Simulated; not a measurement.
Correlation energies from several functionals, in hartree. Species: Sg13+ [Rn] 5f7; Te+ [Kr] 4d10 5s2 5p3; Lr10+ [Rn] 5f7. Method: non-relativistic Kohn-Sham, LDA (Slater exchange, Perdew-Wang correlation), spin-polarised, spherical densities, point nucleus; computed with a radial shooting solver on a logarithmic mesh with Libxc functionals. Every spin shell is full or empty, so the densities are truly spherical. Functionals are evaluated on that one density, not self-consistently.

[
 {"functional": "PW92", "Sg13+": "-10.555", "Te+": "-4.8961", "Lr10+": "-10.412"},
 {"functional": "VWN5", "Sg13+": "-10.596", "Te+": "-4.9179", "Lr10+": "-10.452"},
 {"functional": "Chachiyo", "Sg13+": "-10.451", "Te+": "-4.8312", "Lr10+": "-10.305"},
 {"functional": "PBEsol", "Sg13+": "-6.9374", "Te+": "-3.0938", "Lr10+": "-6.8687"},
 {"functional": "P86", "Sg13+": "-6.9936", "Te+": "-3.1001", "Lr10+": "-6.9152"},
 {"functional": "PW91", "Sg13+": "-6.6868", "Te+": "-2.9547", "Lr10+": "-6.6142"},
 {"functional": "AM05", "Sg13+": "-10.004", "Te+": "-4.5659", "Lr10+": "-9.8646"},
 {"functional": "TPSS", "Sg13+": "-6.2168", "Te+": "-2.7339", "Lr10+": "-6.1561"},
 {"functional": "r2SCAN", "Sg13+": "-6.2794", "Te+": "-2.7495", "Lr10+": "-6.2169"},
 {"functional": "Tao-Mo", "Sg13+": "-6.1095", "Te+": "-2.6408", "Lr10+": "-6.0478"}
]

Time and hardware: 3 timed runs behind this needed 0.24 to 0.34 s of wall time each, on one thread (processor not recorded).
